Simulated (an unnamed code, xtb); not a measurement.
One start relaxed at several levels (xtb for GFN2-xTB, else the unnamed code in def2-TZVP; the unnamed code runs restricted): GeCl3(CH3), start shape: trigonal monopyramidal, C at the apex.

```xyz
8

Ge    -0.3467    -0.7349    -0.7735
C      0.2624     0.5561     0.5854
H      0.4290     0.0385     1.5301
H      1.1926     1.0191     0.2563
H     -0.4973     1.3257     0.7224
Cl    -0.4645     0.9073    -2.2810
Cl    -2.1235    -1.2229     0.4865
Cl     1.5480    -1.8891    -0.5262
```
Charge 0, spin multiplicity 1.

Bonds are judged by distance (1.2 times the sum of covalent radii, 1.32 for bridging hydrogen, 1.5 where pieces are held stiffly; atoms across a flat four-ring of two O, N, S or halogen bridges, and doubly bridged s-block atoms, are not joined).

```json
[
 {"level": "GFN2-xTB", "first stationary point": "minimum", "lowering from it (kcal/mol)": "0.0", "final structure": "same bonds, tetrahedral", "point group": "C3v", "Cl–Ge bonds (Å)": "2.130", "C–Ge bonds (Å)": "2.002", "C–H bonds (Å)": "1.085", "lowest mode (cm⁻¹)": "78", "rough cost (core-s, shared machine)": "-"},
 {"level": "PBE", "first stationary point": "minimum", "lowering from it (kcal/mol)": "0.0", "final structure": "same bonds, tetrahedral", "point group": "C3v", "Cl–Ge bonds (Å)": "2.160", "C–Ge bonds (Å)": "1.946", "C–H bonds (Å)": "1.097", "lowest mode (cm⁻¹)": "115", "rough cost (core-s, shared machine)": "200"},
 {"level": "PBE0", "first stationary point": "minimum", "lowering from it (kcal/mol)": "0.0", "final structure": "same bonds, tetrahedral", "point group": "C3v", "Cl–Ge bonds (Å)": "___", "C–Ge bonds (Å)": "___", "C–H bonds (Å)": "___", "lowest mode (cm⁻¹)": "___", "rough cost (core-s, shared machine)": "400"}
]
```

### Question
Estimate the withheld PBE0 entries.

### Answer

- PBE0, Cl–Ge bonds (Å): 2.137
- PBE0, C–Ge bonds (Å): 1.927
- PBE0, C–H bonds (Å): 1.090
- PBE0, lowest mode (cm⁻¹): 122
